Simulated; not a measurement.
Reaction (formal hydrolysis of a B–Br bond): `C[SiH2]BBr` + H₂O → `C[SiH2]BO` + HBr

Calculated with an electronic-structure code (gas phase, PBE0-D4/def2-TZVP geometries, no zero-point term in ΔE). CCSD(T)/CBS is the MP2 limit (def2-TZVPP, def2-QZVPP) plus CCSD(T) − MP2 in def2-TZVPP, frozen cores. This one scheme is used for every species. DFT in def2-TZVPP. B3LYP here is the variant with VWN-RPA as its local correlation; programs differ in this. For Br outer-core shells are correlated without core-valence functions, which leaves a few kJ/mol of doubt a bond. Scalar relativity is left out up to krypton. Each species was taken in one conformer, which may not be the lowest.

CCSD(T)/CBS gives -0.40 eV.

**Question.** Another level gave -0.53 eV. Which?
A. B3LYP/def2-TZVPP
B. B2PLYP/def2-TZVPP
C. SCS-MP2/def2-TZVPP
D. MP2/def2-TZVPP

**Answer.** B. B2PLYP -0.53, SCS-MP2/def2-TZVPP -0.47, MP2/def2-TZVPP -0.41, B3LYP -0.58 eV.

Largest T1 diagnostic among the species: 0.013.

In def2-TZVPP, CCSD(T) changes the Hartree–Fock value by +0.09 eV (the triples alone add +0.02 eV) and MP2 changes it by +0.15 eV. The D4 term adds +0.05 eV with B3LYP and +0.03 eV with PBE0; it sums over pairs of atoms, weighted by their polarisabilities, and B3LYP, whose exchange is more repulsive, gets the larger term.

CCSD(T)/CBS has its own doubt, a few kJ/mol and more with outer-core shells, so smaller differences from it don't rank the levels.

Wall times of runs on species here (2 to 11 atoms): PBE0-D4/def2-TZVPP single point (4 runs), 0.2 to 3.7 s each; CCSD(T)/def2-TZVPP single point (4 runs), 0.3 s to 7.1 min each. They ran on 2 to 4 threads of various AMD EPYC, Arm Neoverse and Intel Xeon processors (where recorded). Some hosts were shared, so the times are rough. The program was a development build.
